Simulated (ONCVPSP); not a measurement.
**Pseudopotential generation for Pu (Z = 94): ONCV, PBE, scalar-relativistic.**

| Property | Result |
| --- | --- |
| Element | plutonium (Pu) |
| Generator | ONCVPSP 4.0.1 |
| Type | optimised norm-conserving Vanderbilt (ONCV) |
| Functional | PBE |
| Relativity | scalar-relativistic |
| Frozen core | [Xe] 4f14 5d10 |
| Valence charge | 16 |
| Reference configuration | 5f5 6s2 6p6 6d1 7s2 |
| Partial waves | 6s+7s: rc 2.25 bohr, ncon 4, nbas 8, qcut 5.8 1/bohr, 2 projectors; 6p: rc 2.85 bohr, ncon 3, nbas 6, qcut 4 1/bohr, 2 projectors, debl 0.6 Ha; 6d: rc 4.00 bohr, ncon 3, nbas 8, qcut 4 1/bohr, 2 projectors, debl 1.8 Ha; 5f: rc 1.85 bohr, ncon 4, nbas 9, qcut 11.2 1/bohr, 1 projector |
| Local potential | polynomial inside 1.65 bohr (lpopt 5, dvloc0 2 Ha) |
| Core correction | Teter function fitted to the true core (icmod 2), fcfact 0.65 |

In the p channel the program set the typed energies aside and used -0.907, 0.250 Ha.

All-electron outer shells of the reference configuration (PBE, scalar-relativistic, ld1.x):

```json
{"shell": "5d", "level (eV)": "-110.20", "outermost node (bohr)": "0.41", "outermost maximum (bohr)": "0.76"}
{"shell": "6s", "level (eV)": "-52.01", "outermost node (bohr)": "0.75", "outermost maximum (bohr)": "1.29"}
{"shell": "6p", "level (eV)": "-24.68", "outermost node (bohr)": "0.85", "outermost maximum (bohr)": "1.54"}
{"shell": "5f", "level (eV)": "-5.15", "outermost node (bohr)": "0.42", "outermost maximum (bohr)": "0.98"}
{"shell": "7s", "level (eV)": "-4.38", "outermost node (bohr)": "1.67", "outermost maximum (bohr)": "3.34"}
{"shell": "6d", "level (eV)": "-2.19", "outermost node (bohr)": "1.02", "outermost maximum (bohr)": "2.33"}
```

(1) Estimate the cutoffs (Ha) at which the residual kinetic energy of the hardest occupied pseudo-wave falls to 1 and 0.1 mHa per electron.

(2) Does the potential have ghost states?

(3) Which valence shell sets the plane-wave cutoff?

(4) Tests: 5f6 6s2 6p6 6d0 7s2; 5f6 6s2 6p6 6d0 7s1; 5f6 6s2 6p6 6d0 7s0; 5f6 6s2 6p6 6d0 7s0 7p1. Which has the largest error in its energy relative to the reference configuration, and how large is it?

Results:

(1) 42 Ha and 47 Ha.

(2) No bound ghost flagged; GHOST(+) flagged for d at 19.3 eV, s at 91.7 eV.

(3) 5f: 42 Ha for 1 mHa per electron, against 11 Ha for 6s.

(4) 5f6 6s2 6p6 6d0 7s2, with -67 meV (all-electron minus pseudo) on -1.83 eV.

The ONCVPSP run behind this took 6.4 s on one thread (processor not recorded).
